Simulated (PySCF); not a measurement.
Er(OCH3)3(NH3) at several levels of theory

Computed with PySCF 2.14.0 (density fitting, no spin-orbit coupling) at the geometry relaxed with PBE0:

```xyz
20
Er(OCH3)3(NH3) (singlet in the valence; each metal's 4f electrons, 11 of them, lie in its core potential, out of spins and levels)
Er   -0.0027    0.0029   -0.0024
O     1.0049    1.4809    0.9973
C     1.7465    2.3627    1.7463
H     2.1827    3.1757    1.1292
H     1.1454    2.8538    2.5395
H     2.5978    1.8685    2.2578
O    -1.4848   -0.9964    0.9993
C    -2.3680   -1.7451    1.7396
H    -2.8598   -2.5370    1.1373
H    -1.8748   -2.2582    2.5906
H    -3.1803   -1.1275    2.1761
O     0.9911   -0.9976   -1.4886
C     1.7399   -1.7459   -2.3648
H     1.4929   -1.5214   -3.4232
H     2.8288   -1.5651   -2.2519
H     1.5830   -2.8361   -2.2309
N    -1.4336    1.4402   -1.4408
H    -2.0470    2.0451   -0.8930
H    -0.8791    2.0503   -2.0429
H    -2.0349    0.8883   -2.0541
```

```tsv
level	basis	state	HOMO (eV)	gap (eV)	charge on Er1 (e)	population of f-type functions on Er1 (polarisation alone where 4f lies in the core)	dipole about the centre of mass (D)	largest force component (eV/Å)
PBE0	Er lcecp-1-SVP with ECP57, O def2-SVP, C def2-SVP, H def2-SVP, N def2-SVP	singlet	-6.45	6.16	1.07	0.07	4.83	0.01
CAM-B3LYP	the same	singlet	-7.84	8.24	1.01	0.08	4.84	0.16
PBE0	Er lcecp-1-TZVP with ECP57, O def2-TZVP, C def2-TZVP, H def2-TZVP, N def2-TZVP	singlet	-6.60	6.03	1.54	0.09	4.86	0.33
```

In the lcecp rows the 4f levels are missing from HOMO and gap, and the state counts the valence alone.

Charges are Mulliken's, which hang on the basis. The relaxation used the grid (50, 194), these runs (75, 302) or, all-electron (x2c bases, spin-free X2C Hamiltonian), (99, 590).

Task: What does B3LYP with Er lcecp-1-SVP with ECP57, O def2-SVP, C def2-SVP, H def2-SVP, N def2-SVP give here?

Result: state singlet, HOMO (eV) -6.19, gap (eV) 5.58, charge on Er1 (e) 0.98, population of f-type functions on Er1 (polarisation alone where 4f lies in the core) 0.07, dipole about the centre of mass (D) 4.82, largest force component (eV/Å) 0.18. Time: 19 s on 4 threads of Arm Neoverse V1 (shared host), from an already converged density.

In the first row's basis the gap widens with exact exchange: 5.6 to 6.2 eV for B3LYP, PBE0 (a fixed share); 8.2 eV for CAM-B3LYP (rising or full at long range).

No frequency check is given that shows the relaxed geometry to be a minimum, and it was reached by following one of several unstable modes of a saddle point. An lcecp potential fixes the number of 4f electrons, so in runs with it no electron can move into or out of that shell.
